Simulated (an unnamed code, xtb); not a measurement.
One start relaxed at several levels (xtb for GFN2-xTB, else the unnamed code in def2-TZVP; the unnamed code runs restricted): CH6Cl2Si2 (intended: SMILES C[Si]([SiH3])(Cl)Cl), every atom displaced at random, sigma 0.45 A.

```xyz
11

C      0.9220    -0.8974     0.5739
Si    -0.9054     0.1101     0.0301
Si    -0.6608     1.7620    -1.1391
Cl    -1.3736     0.4981     1.5230
Cl    -2.3213    -1.3126     0.2234
H     -0.7406    -3.0494     1.9279
H      1.1239    -1.9034    -0.2186
H      1.7627    -0.2469     0.9721
H     -0.5735     2.7289    -1.5217
H      1.4981     0.7263    -2.1825
H      1.2685     1.5842    -0.1886
```
Charge 0, spin multiplicity 1.

Bonds are judged by distance (1.2 times the sum of covalent radii, 1.32 for bridging hydrogen, 1.5 where pieces are held stiffly; atoms across a flat four-ring of two O, N, S or halogen bridges, and doubly bridged s-block atoms, are not joined).

| level | first stationary point | lowering from it (kcal/mol) | final structure | point group | Cl–Si bonds (Å) | C–Si bonds (Å) | Si–Si bonds (Å) | lowest mode (cm⁻¹) | rough cost (core-s, shared machine) |
|---|---|---|---|---|---|---|---|---|---|
| GFN2-xTB | minimum | 0.0 | same bonds | C1 | 2.045 | 1.908 | 2.325 | 30 | - |
| B3LYP (VWN5)-D3(BJ) | minimum | 0.0 | same bonds | Cs | 2.074 | 1.860 | 2.340 | 102 | 800 |
